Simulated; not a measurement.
Polarisability of the radon ion Rn+, [Hg] 6p5, at imaginary frequency. Calculated with a radial shooting solver on a logarithmic mesh with Libxc functionals: scalar-relativistic Kohn-Sham, PBE, spin-polarised, spherical densities, finite nucleus; open shells are filled with parallel spins first (spin-orbit coupling, left out, can overturn this in heavy ions); Fermi nuclear charge, rms radius 5.6915 fm. Response by self-consistent Sternheimer equations with the Hartree and adiabatic LDA kernel, the relativistic mass of each level held fixed and spin-orbit coupling left out.

w (hartree)  alpha1(iw) (bohr^3)
0.00266                    22.65
0.0143                     22.64
0.0360                     22.55
0.0697                     22.26
0.118                      21.58
0.186                      20.20
0.280                      17.88
0.413                      14.61
0.605                      10.84
0.892                      7.282
1.35                       4.472
2.12                       2.515
3.59                       1.232
6.94                      0.4593
17.5                      0.1069

Static values: alpha1 = 22.65 bohr^3 (3.357 angstrom^3; uncoupled 37.56). C6 = 231.8, triple-dipole C9 = 3717 atomic units. One-pole (London) frequency 4 C6 / (3 alpha1^2) = 0.602 hartree, against 0.573 for minus the highest occupied eigenvalue.

Timing: the run behind this took 4.5 s of wall time on one thread (processor not recorded).
